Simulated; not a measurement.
All-electron atom: Bk4+ in [Xe] 4f14 5d10 5f7 6p6 6f2 (not the ground configuration). Calculated with a radial shooting solver on a logarithmic mesh with Libxc functionals: Dirac Kohn-Sham, exchange-only PBE, spin-unpolarised, spherical densities, point nucleus; open shells are shared between the two j in proportion to 2j + 1.

Unscreened Slater integrals over Kohn-Sham orbitals (cm^-1). Large and small components are both included.

F0(6f7/2,6f7/2): 57086
F2(6f7/2,6f7/2): 30906
F4(6f7/2,6f7/2): 20897
F6(6f7/2,6f7/2): 15595
F0(6f7/2,6f5/2): 57402
F2(6f7/2,6f5/2): 31070
F4(6f7/2,6f5/2): 20998
G2(6f7/2,6f5/2): 31058
G4(6f7/2,6f5/2): 20992
G6(6f7/2,6f5/2): 15662
F0(6f7/2,5f7/2): 73382
F2(6f7/2,5f7/2): 14815
F4(6f7/2,5f7/2): 6378.0
F6(6f7/2,5f7/2): 3935.1
G0(6f7/2,5f7/2): 3881.4
G2(6f7/2,5f7/2): 4591.8
G4(6f7/2,5f7/2): 3674.7
G6(6f7/2,5f7/2): 2918.8
F0(6f7/2,5f5/2): 73515
F2(6f7/2,5f5/2): 14555
F4(6f7/2,5f5/2): 6250.6
G2(6f7/2,5f5/2): 4585.0
G4(6f7/2,5f5/2): 3649.7
G6(6f7/2,5f5/2): 2894.6
F0(6f5/2,6f5/2): 57725
F2(6f5/2,6f5/2): 31250
F4(6f5/2,6f5/2): 21112
F0(6f5/2,5f7/2): 74087
F2(6f5/2,5f7/2): 15090
F4(6f5/2,5f7/2): 6482.8
G2(6f5/2,5f7/2): 4555.0
G4(6f5/2,5f7/2): 3665.5
G6(6f5/2,5f7/2): 2916.4
F0(6f5/2,5f5/2): 74220
F2(6f5/2,5f5/2): 14820
F4(6f5/2,5f5/2): 6346.1
G0(6f5/2,5f5/2): 3848.7
G2(6f5/2,5f5/2): 4547.4
G4(6f5/2,5f5/2): 3640.3
F0(5f7/2,5f7/2): 183930
F2(5f7/2,5f7/2): 93179
F4(5f7/2,5f7/2): 61410
F6(5f7/2,5f7/2): 45287
F0(5f7/2,5f5/2): 185710
F2(5f7/2,5f5/2): 94050
F4(5f7/2,5f5/2): 61990
G2(5f7/2,5f5/2): 93912
G4(5f7/2,5f5/2): 61914
G6(5f7/2,5f5/2): 45666
F0(5f5/2,5f5/2): 187550
F2(5f5/2,5f5/2): 95004
F4(5f5/2,5f5/2): 62640

Time and hardware: the calculation behind this took 0.17 s (wall time) on one thread (processor not recorded).
